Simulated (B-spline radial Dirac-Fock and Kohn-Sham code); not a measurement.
**Photoemission from Mc at 9310 eV, detector at θ = 45°, φ = 0°**

System: neutral moscovium, configuration 1s2 2s2 2p6 3s2 3p6 3d10 4s2 4p6 4d10 4f14 5s2 5p6 5d10 5f14 6s2 6p6 6d10 7s2 7p3 (predicted ground configuration). These are calculated numbers from an atomic code on a B-spline grid; the model is Dirac-Hartree-Slater photoionisation with a Latter tail; cross sections with all multipoles, angular parameters from the dipole term and its interference with E2. Thresholds are orbital energies of the model. For linearly polarised light dσ/dΩ = σ/(4π) [1 + β P₂(cos θ) + (δ + γ cos²θ) sin θ cos φ], with θ from the polarisation vector and φ the angle between the beam and the projection of the electron momentum on the plane normal to the polarisation. The dipole factor is 1 + βP₂ and the non-dipole term is the rest of the bracket. Open shells are filled statistically over j.

Input file task.json (cfg lists n, l and occupation; rrms is the nuclear radius in fm):

```json
{"items": [{
  "Z": 115,
  "q": 0,
  "cfg": [[1, 0, 2], [2, 0, 2], [2, 1, 6], [3, 0, 2], [3, 1, 6], [3, 2, 10], [4, 0, 2], [4, 1, 6], [4, 2, 10], [4, 3, 14], [5, 0, 2], [5, 1, 6], [5, 2, 10], [5, 3, 14], [6, 0, 2], [6, 1, 6], [6, 2, 10], [7, 0, 2], [7, 1, 3]],
  "A": 290,
  "rrms": 6.1036,
  "do": "xps",
  "hv": [52.1, 52.8, 53.9, 72.1, 72.5, 81.7, 83.9, 84.1, 150, 168.0, 351.0, 514.0, 635.0, 690.0, 742.0, 800, 1000, 1486.9, 2090.0, 2320.0, 3280.0, 4000, 4940.0, 5414.7, 6520.0, 8940.0, 9251.7, 9310.0, 12000, 12200.0]
}]}
```

Run with: `python xray2_run.py task.json out`

```
subshell  threshold (eV)  σ (kb)     β      γ       δ  dipole factor  non-dipole term  dσ/dΩ (kb/sr)
   3p3/2          7965.3    28.5  0.84   0.30   0.073          1.209           +0.156           3.10
   3d3/2          7171.8    40.3  0.82  -0.41   0.031          1.205           -0.122           3.47
   3d5/2          6658.8    50.3  1.14  -0.22   0.044          1.285           -0.047           4.95
      4s          3365.6    2.25  1.07   1.23  -0.012          1.266           +0.427          0.303
   4p1/2          3121.7    2.75  1.57   0.43  -0.054          1.394           +0.113          0.330
   4p3/2          2224.9    8.37  1.47  -0.03   0.007          1.368           -0.006          0.907
   4d3/2          1834.8    8.39  1.34   0.25   0.100          1.335           +0.158          0.996
   4d5/2          1693.8    10.6  1.38   0.51   0.076          1.346           +0.236           1.33
   4f5/2          1181.7    3.45  1.04   1.25   0.267          1.261           +0.631          0.519
   4f7/2          1139.6    4.04  0.98   1.32   0.272          1.246           +0.658          0.613
      5s           908.3   0.772  1.16   0.92  -0.018          1.290           +0.314         0.0986
   5p1/2           795.6   0.923  1.68   0.19  -0.046          1.419           +0.034          0.107
   5p3/2           532.3    2.47  1.55  -0.03   0.013          1.388            0.000          0.273
   5d3/2           364.8    2.12  1.42   0.37   0.098          1.354           +0.201          0.263
   5d5/2           328.0    2.64  1.40   0.63   0.075          1.350           +0.276          0.342
   5f5/2           127.5   0.733  1.04   1.29   0.255          1.260           +0.637          0.111
   5f7/2           119.1   0.852  0.98   1.36   0.261          1.244           +0.664          0.129
      6s           183.9   0.208  1.19   0.84  -0.019          1.296           +0.285         0.0262
   6p1/2           140.8   0.229  1.70   0.15  -0.043          1.425           +0.021         0.0263
   6p3/2           80.82   0.530  1.57  -0.02   0.014          1.392           +0.003         0.0588
   6d3/2           29.34   0.318  1.43   0.40   0.097          1.358           +0.210         0.0397
   6d5/2           23.94   0.372  1.41   0.66   0.074          1.351           +0.284         0.0485
      7s           21.17  0.0337  1.19   0.83  -0.019          1.298           +0.278        0.00422
   7p1/2           10.99  0.0137  1.70   0.14  -0.043          1.426           +0.019        0.00158
   7p3/2            5.09  0.0192  1.57  -0.02   0.014          1.393           +0.004        0.00214
```
